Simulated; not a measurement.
Reactions of `C=C[SiH](O)[SiH](O)Cl`.

Calculated with an electronic-structure code (gas phase, PBE0-D4/def2-TZVP geometries, no zero-point term in ΔE). CCSD(T)/CBS is the MP2 limit (def2-TZVPP, def2-QZVPP) plus CCSD(T) − MP2 in def2-TZVPP, frozen cores. This one scheme is used for every species. DFT in def2-TZVPP. Elements past krypton have def2 core potentials. For Ge, In, Sn outer-core shells are correlated without core-valence functions, which leaves a few kJ/mol of doubt a bond. Scalar relativity is left out up to krypton. One conformer a species, not always the lowest.

```csv
reaction,CCSD(T)/CBS(def2) (eV)
`C=C[Si@H](O)[Si@@H](O)Cl` + `O[SiH](O)O` → `O[SiH](O)O[SiH](O)Cl` + `C=C[SiH2]O`,-1.54
`C=C[Si@H](O)[Si@@H](O)Cl` + `[NH2][InH2]` → `C=C[NH][InH2]` + `O[SiH2][SiH](O)Cl`,?
`C=C[Si@H](O)[Si@@H](O)Cl` + `[SH][GeH2][Cl]` → `O[SiH](Cl)[S][GeH2][Cl]` + `C=C[SiH2]O`,-0.89
`C=C[Si@H](O)[Si@@H](O)Cl` + `[F][SnH3]` → `C=[CH][SnH2][F]` + `O[SiH2][SiH](O)Cl`,?
`C=C[Si@H](O)[Si@@H](O)Cl` + `C1=CN1` → `O[SiH](Cl)C1=CN1` + `C=C[SiH2]O`,-0.52
`C=C[Si@H](O)[Si@@H](O)Cl` + H₂S → `O[SiH](S)Cl` + `C=C[SiH2]O`,-0.78
`C=C[Si@H](O)[Si@@H](O)Cl` + `[OH][GeH2][SiH](O)F` → `O[Si@H](Cl)[Si@@H](O)F` + `C=C[SiH](O)[GeH2][OH]`,-0.09
```

**Question.** Fill in the missing values. (Estimate.)

**Answer.** The program gave: `C=C[Si@H](O)[Si@@H](O)Cl` + `[NH2][InH2]` → `C=C[NH][InH2]` + `O[SiH2][SiH](O)Cl`: +0.44 eV; `C=C[Si@H](O)[Si@@H](O)Cl` + `[F][SnH3]` → `C=[CH][SnH2][F]` + `O[SiH2][SiH](O)Cl`: +0.16 eV.

Largest T1 diagnostic: 0.016, for `[NH2][InH2]`.

Wall times of runs on species here (3 to 14 atoms): PBE0-D4/def2-TZVPP single point (18 runs), 0.25 to 5.5 s each on 2 to 4 threads, plus one NVIDIA H100 GPU for 4 of the runs; PBE0-D4/def2-TZVP vibrational analysis (12 runs), 2.9 s to 4 min each on 2 to 4 threads. They ran on various AMD EPYC and Arm Neoverse processors (where recorded). Some hosts and some GPUs were shared, and the program was a development build.
